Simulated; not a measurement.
The gradient vanishes at this geometry of C2H3B (drawn as B1C=C1) (point group C2v).

```xyz
6

B      0.9148     0.0000     0.0000
C     -0.3967     0.6779     0.0000
C     -0.3967    -0.6779     0.0000
H      2.1028     0.0000     0.0000
H     -1.1120     1.4996     0.0000
H     -1.1120    -1.4996     0.0000
```
Charge 0, spin multiplicity 1.

### Question
A frequency calculation with PBE/def2-TZVP, restricted as run follows. What does it show?

### Answer
Minimum. Harmonic wavenumbers (cm⁻¹): 645, 770, 849, 868, 894, 988, 1163, 1193, 1510, 2696, 3122, 3145.
